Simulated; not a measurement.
The numbers below are computed, except where a source is named.
Species: Fr4+. Configuration: [Hg] 6p3 (the NIST ground configuration). Level of theory: Dirac Kohn-Sham, PBE, spin-unpolarised, spherical densities, finite nucleus; open shells fill j = l - 1/2 first; Fermi nuclear charge, rms radius 5.6951 fm (a radial shooting solver on a logarithmic mesh with Libxc functionals).

Unscreened Slater integrals over Kohn-Sham orbitals (cm^-1). Large and small components are both included. Empty in this configuration: 5f5/2.

\begin{tabular}{lr}
integral & value \\ \hline
F0(6p3/2,6p3/2) & 95221 \\
F2(6p3/2,6p3/2) & 52604 \\
F0(6p3/2,6p1/2) & 99551 \\
G2(6p3/2,6p1/2) & 52831 \\
F0(6p3/2,6s1/2) & 103830 \\
G1(6p3/2,6s1/2) & 63343 \\
F0(6p3/2,5d5/2) & 115410 \\
F2(6p3/2,5d5/2) & 39029 \\
G1(6p3/2,5d5/2) & 12491 \\
G3(6p3/2,5d5/2) & 11738 \\
F0(6p3/2,5f5/2) & 98833 \\
F2(6p3/2,5f5/2) & 49037 \\
G2(6p3/2,5f5/2) & 39750 \\
G4(6p3/2,5f5/2) & 28330 \\
F0(6p1/2,6p1/2) & 104880 \\
F0(6p1/2,6s1/2) & 110270 \\
G1(6p1/2,6s1/2) & 75675 \\
F0(6p1/2,5d5/2) & 125290 \\
G3(6p1/2,5d5/2) & 16969 \\
F0(6p1/2,5f5/2) & 104520 \\
G2(6p1/2,5f5/2) & 45262 \\
F0(6s1/2,6s1/2) & 116930 \\
F0(6s1/2,5d5/2) & 136730 \\
G2(6s1/2,5d5/2) & 26919 \\
F0(6s1/2,5f5/2) & 110520 \\
G3(6s1/2,5f5/2) & 40266 \\
F0(5d5/2,5d5/2) & 189640 \\
F2(5d5/2,5d5/2) & 100440 \\
F4(5d5/2,5d5/2) & 67985 \\
F0(5d5/2,5f5/2) & 130300 \\
F2(5d5/2,5f5/2) & 54861 \\
F4(5d5/2,5f5/2) & 33279 \\
G1(5d5/2,5f5/2) & 59711 \\
G3(5d5/2,5f5/2) & 36264 \\
G5(5d5/2,5f5/2) & 25602 \\
F0(5f5/2,5f5/2) & 105290 \\
F2(5f5/2,5f5/2) & 51853 \\
F4(5f5/2,5f5/2) & 33271 \\
\end{tabular}

Cost: the run behind this took 0.19 s (wall time) on one thread (processor not recorded).
